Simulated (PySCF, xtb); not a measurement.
The same groups moved round the core (quinoline boryl+boryl). Isolated molecules, 0 K electronic values unless said otherwise. One relaxed conformer stands for each flexible species; it need not be the lowest. Strings in code marks are SMILES.

Quantity: electronic energy of isomers of C9H9B2N relative to `Bc1ccc2ncc(B)cc2c1`, in kJ/mol.

Level 1: PBE-D3(BJ)/def2-TZVP // PBE-D3(BJ)/def2-SVP (PySCF)
Level 2: BP86/6-31G* // PBE-D3(BJ)/def2-SVP (PySCF)
Level 3: PBE/6-31G* // PBE-D3(BJ)/def2-SVP (PySCF)
Level 4: GFN2-xTB (xtb)

```json
[
 {"species": "`Bc1cc(B)c2ncccc2c1`", "level 1": "10.87", "level 2": "10.46", "level 3": "10.13", "level 4": "6.67"},
 {"species": "`Bc1ccc2cccc(B)c2n1`", "level 1": "29.01", "level 2": "28.67", "level 3": "28.60", "level 4": "18.39"},
 {"species": "`Bc1ccc2ccc(B)nc2c1`", "level 1": "21.96", "level 2": "21.78", "level 3": "22.12", "level 4": "14.78"}
]
```
